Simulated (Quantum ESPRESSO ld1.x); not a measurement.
Input (ld1.x (Quantum ESPRESSO 7.5)):

```
 &input
    zed=84.0,
    iswitch=1,
    rel=2,
    dft='BLYP',
    config='[Kr] 4d10 4f13',
    rel_dist='average',
    verbosity='high',
    lsmall=.true.,
    prefix='ld1',
    max_out_wfc=37,
    file_charge='ld1.rho',
 /
```

Command: `OMP_NUM_THREADS=1 ld1.x < ld1.in > ld1.out`

It prints, in part:

```
     Program LD1 v.7.5 starts

     --------------------------- All-electron run ----------------------------

     dirac relativistic calculation

     atomic number is 84.00
     dft =BLYP   lsd =0 sic =0 latt =0  beta=0.20 tr2=1.0E-14
     Exchange-correlation= BLYP
                           (   1   3   1   3   0   0   0)
     mesh =2131 r(mesh) = 100.40211 a.u. xmin = -8.00 dx = 0.00800
     1 Ry =  13.60569312 eV, c = 137.03599908

     n l j   nl                  e(Ry)          e(Ha)          e(eV)
     Spin orbit split results
     1 0 0.5 1S 1( 2.00)   -6895.710292722   -3447.855146361 -93820.9181078
     2 0 0.5 2S 1( 2.00)   -1284.536715453    -642.268357726 -17477.0123557
     2 1 0.5 2P 1( 2.00)   -1236.714041610    -618.357020805 -16826.3517310
     2 1 1.5 2P 1( 4.00)   -1055.927458896    -527.963729448 -14366.6249659
     3 0 0.5 3S 1( 2.00)    -348.677055591    -174.338527796  -4743.9930174
     3 1 0.5 3P 1( 2.00)    -327.091927860    -163.545963930  -4450.3123935
     3 1 1.5 3P 1( 4.00)    -286.358278025    -143.179139012  -3896.1028540
     4 0 0.5 4S 1( 2.00)    -117.181123467     -58.590561734  -1594.3304057
     4 1 0.5 4P 1( 2.00)    -107.714212232     -53.857106116  -1465.5265166
     4 1 1.5 4P 1( 4.00)     -97.315491128     -48.657745564  -1324.0447084
     3 2 1.5 3D 1( 4.00)    -251.230332183    -125.615166092  -3418.1628029
     3 2 2.5 3D 1( 6.00)    -242.613084268    -121.306542134  -3300.9191722
     4 2 1.5 4D 1( 4.00)     -81.939939750     -40.969969875  -1114.8496748
     4 2 2.5 4D 1( 6.00)     -79.952563508     -39.976281754  -1087.8100435
     4 3 2.5 4F 1( 5.57)     -59.923106258     -29.961553129   -815.2953947
     4 3 3.5 4F 1( 7.43)     -59.427756639     -29.713878320   -808.5558198
     Averaged results
     1 0     1S 1( 2.00)   -6895.710292722   -3447.855146361 -93820.9181078
     2 0     2S 1( 2.00)   -1284.536715453    -642.268357726 -17477.0123557
     2 1     2P 1( 6.00)   -1116.189653134    -558.094826567 -15186.5338876
     3 0     3S 1( 2.00)    -348.677055591    -174.338527796  -4743.9930174
     3 1     3P 1( 6.00)    -299.936161303    -149.968080652  -4080.8393672
     4 0     4S 1( 2.00)    -117.181123467     -58.590561734  -1594.3304057
     4 1     4P 1( 6.00)    -100.781731496     -50.390865748  -1371.2053111
     3 2     3D 1(10.00)    -246.059983434    -123.029991717  -3347.8166245
     4 2     4D 1(10.00)     -80.747514005     -40.373757002  -1098.6258960
     4 3     4F 1(13.00)     -59.640049333     -29.820024666   -811.4442091

     final scf error:  1.6E-15 reached in  21 iterations

     Etot =  -43962.356882 Ry,  -21981.178441 Ha, -598138.336701 eV

     Ekin =   51737.358529 Ry,   25868.679265 Ha,  703922.623143 eV
     Encl = -108693.285793 Ry,  -54346.642897 Ha,-1478847.491033 eV
     Eh   =   13759.160309 Ry,    6879.580154 Ha,  187202.912794 eV
     Exc  =    -765.589927 Ry,    -382.794963 Ha,  -10416.381604 eV
```

Run on one thread of a shared host, so times are rough (Intel(R) Xeon(R) Processor @ 2.60GHz): 0.65 s of CPU time, 1.2 s wall, 21 iterations on 2131 mesh points.
